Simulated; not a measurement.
Task: Numerical settings for the americium ion Am3+, [Rn] 5f6. Calculated with a radial shooting solver on a logarithmic mesh with Libxc functionals: Dirac Kohn-Sham, PBEsol, spin-unpolarised, spherical densities, point nucleus; open shells are shared between the two j in proportion to 2j + 1. The defaults (mesh step 0.008 in ln r, mesh end at 40 bohr or more with all orbitals vanishing there, Anderson mixing 0.5 over 9 steps, residual threshold near 1e-9 with the energy settled to 1e-9 hartree or 1e-11 of itself, here a cap of 85 iterations) give E = -30512.068 hartree and 5f7/2 at -28.783 eV in 15 iterations. Run on one thread of a shared host, so times are rough (Arm Neoverse V1): 0.24 s of CPU time, 0.24 s wall, 15 iterations on 2546 mesh points. One setting is changed at a time: mesh step in ln r 0.003; mesh step in ln r 0.012; mesh step in ln r 0.05; residual threshold 1e-05; residual threshold 1e-13; mixing 0.05; linear mixing, mixing 0.2; linear mixing, mixing 0.5; mixing history 3; iteration cap 5. Which runs fail to converge, and which converge to a wrong energy?

Result: Not converged within the cap: linear mixing, mixing 0.2; iteration cap 5. No run marked as converged misses the energy by more than 1 mhartree.
